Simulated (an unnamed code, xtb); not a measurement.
Final energies of Si(OEt)4 (drawn as CCO[Si](OCC)(OCC)OCC), multiplicity 1 in kcal/mol relative to the start "torsions set: C1-C2-O3-Si4 = 180 deg, C2-O3-Si4-O5 = -60 deg", each level at its own relaxed geometry (xtb for GFN2-xTB, else the unnamed code in def2-SVP; the unnamed code runs restricted). A few starts can't show that the lowest structure is among them.

PBE started from a stationary point reached with GFN2-xTB; PBE0 started from a stationary point reached with GFN2-xTB, and so inherits that basin.

The structure taken as zero, at PBE0/def2-SVP:

```xyz
33

C      3.1760     1.2965     0.2318
C      1.9045     1.9521     0.7302
O      0.9550     1.0010     1.1605
Si    -0.0992     0.1808     0.2027
O     -1.1976    -0.5199     1.2049
C     -1.8024     0.0851     2.3279
C     -2.4009    -0.9804     3.2161
O     -0.7117     1.2709    -0.8651
C     -1.4374     0.9698    -2.0377
C     -1.4674     2.1814    -2.9396
O      0.5573    -1.0316    -0.6959
C      0.9633    -2.2951    -0.2149
C      1.0917    -3.2602    -1.3702
H      3.9205     2.0569    -0.0510
H      2.9754     0.6672    -0.6491
H      3.6146     0.6588     1.0145
H      1.4678     2.5931    -0.0564
H      2.1256     2.6019     1.5932
H     -1.0557     0.6788     2.8846
H     -2.5893     0.7861     1.9926
H     -3.1457    -1.5724     2.6632
H     -2.8956    -0.5258     4.0879
H     -1.6204    -1.6664     3.5783
H     -2.4677     0.6702    -1.7698
H     -0.9757     0.1115    -2.5575
H     -2.0466     1.9719    -3.8518
H     -0.4474     2.4703    -3.2346
H     -1.9285     3.0371    -2.4238
H      0.2322    -2.6708     0.5229
H      1.9327    -2.1980     0.3086
H      1.8217    -2.8900    -2.1058
H      1.4258    -4.2472    -1.0158
H      0.1250    -3.3835    -1.8811
```
Charge 0, spin multiplicity 1.

Some of these ends are very flat (a mode under 20 cm⁻¹), so their symmetry is not resolved and earns no star.

| start | ends at PBE0 as | GFN2-xTB | PBE | PBE0 |
|---|---|---|---|---|
| reference geometry (rough xTB geometry) | same bonds (S4); against the zero: another conformation, C–C–O–Si torsions 165° against 83/162/163° | 1.4 | 0.3 | 0.2 |
| torsions set: C1-C2-O3-Si4 = 180 deg, C2-O3-Si4-O5 = -60 deg | same bonds (C1) | 0.0 | 0.0 | 0.0 |
| torsions set: C1-C2-O3-Si4 = 60 deg, C2-O3-Si4-O5 = 60 deg | same bonds (C1); against the zero: another conformation, C–C–O–Si torsions 84/94/167° against 83/162/163° | -1.6 | 0.0 | 0.1 |
